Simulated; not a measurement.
Reactions of `O=C[SiH]([SiH3])S`.

Calculated with an electronic-structure code (gas phase, PBE0-D4/def2-TZVP geometries, no zero-point term in ΔE). CBS: MP2 limit from def2 TZ/QZ plus the TZ coupled-cluster correction, frozen cores. This one scheme is used for every species, atoms too. For atomizations the MP2-based limit and the directly extrapolated one differ by several kJ/mol either way, and by 10 to 25 for some Ge, Se and Sn compounds, so smaller differences from it don't rank the levels. Open shells (•) are unrestricted, without spin–orbit coupling. Spin–orbit coupling would lower the free atoms: a little for C, O, S, Si. One conformer a species, not always the lowest.

(1) Order these by ΔE at CCSD(T)/CBS, lowest first. (An estimate is asked.)
A. `O=C[SiH]([SiH3])S` + SiH₄ → `O=C[SiH]([SiH3])[SiH3]` + H₂S
B. `O=C[SiH]([SiH3])S` → `O=C([SiH3])S[SiH3]`
C. `O=C[SiH]([SiH3])S` → `OC1([SiH3])[SiH2]S1`
D. `O=C[SiH]([SiH3])S` + H–F → `O=C[SiH](F)[SiH3]` + H₂S
E. `O=C[SiH]([SiH3])S` + `CS[SiH2]O` → `O[SiH2][SiH]([SiH3])S` + `CSC=O`
F. `O=C[SiH]([SiH3])S` → C• + 6 H• + O• + S• + 2 Si•
G. `O=C[SiH]([SiH3])S` → `O=C([SiH3])[SiH2]S`
H. `O=C[SiH]([SiH3])S` + CH₃OH → `CO[SiH]([SiH3])S` + `C=O`

Largest T1 diagnostic: 0.017, for `O=C([SiH3])S[SiH3]`.

Answers

(1) H (-112.6 kJ/mol), D (-56.9 kJ/mol), B (-8.5 kJ/mol), G (+21.3 kJ/mol), E (+32.5 kJ/mol), C (+42.3 kJ/mol), A (+52.4 kJ/mol), F (+3664.7 kJ/mol).

Wall-clock times of runs on species here (2 to 13 atoms): PBE0-D4/def2-TZVP relaxation (15 runs), 0.6 s to 4.1 min each; PBE0-D4/def2-TZVP vibrational analysis (10 runs), 1.2 s to 10 min each. They ran on 2 to 4 threads of various Arm Neoverse and Intel Xeon processors (where recorded). Some hosts were shared with other jobs. The program was a development build.
